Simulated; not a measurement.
Species: the tellurium ion Te6+. Configuration: [Kr] 4d9 5p1 (not the ground configuration).

Method: scalar-relativistic Kohn-Sham, LDA (Slater exchange, Perdew-Wang correlation), spin-polarised, spherical densities, finite nucleus; open shells are filled with parallel spins first (spin-orbit coupling, left out, can overturn this in heavy ions); Fermi nuclear charge, rms radius 4.7423 fm; computed with a radial shooting solver on a logarithmic mesh with Libxc functionals.

Energy parts (hartree):
total: -6778.55270
kinetic: 7100.46129
electron-nucleus: -16262.21078
Hartree: 2550.29273
exchange-correlation: -167.09594

Orbitals (lengths in bohr, moments of r in powers of bohr; r(max) is where P^2 peaks):
orbital,occ.,eigenvalue (hartree),r(max)
1s up,1,-1164.105,0.01796
1s down,1,-1164.103,0.01796
2s up,1,-181.2154,0.1015
2s down,1,-181.2020,0.1015
2p up,3,-163.1003,0.08124
2p down,3,-163.0887,0.08124
3s up,1,-38.52701,0.2929
3s down,1,-38.51660,0.2929
3p up,3,-32.63689,0.2864
3p down,3,-32.62567,0.2864
3d up,5,-23.70595,0.2375
3d down,5,-23.69215,0.2375
4s up,1,-9.05159,0.6985
4s down,1,-9.01019,0.6984
4p up,3,-7.20248,0.7339
4p down,3,-7.16042,0.7338
4d up,5,-4.48119,0.7991
4d down,4,-4.43682,0.7988
5p up,1,-2.50603,1.783
5p down,0,-2.43918,1.779

The highest occupied level is 5p up at -68.193 eV. The spin density at the nucleus is -1.3568 e/bohr^3 (1s -0.3163, 2s -0.5915, 3s -0.1182, 4s -0.3307). The density falls to 0.001 e/bohr^3 at r = 3.04 bohr.

Cost: the calculation behind this took 0.14 s of wall time on one thread (processor not recorded).
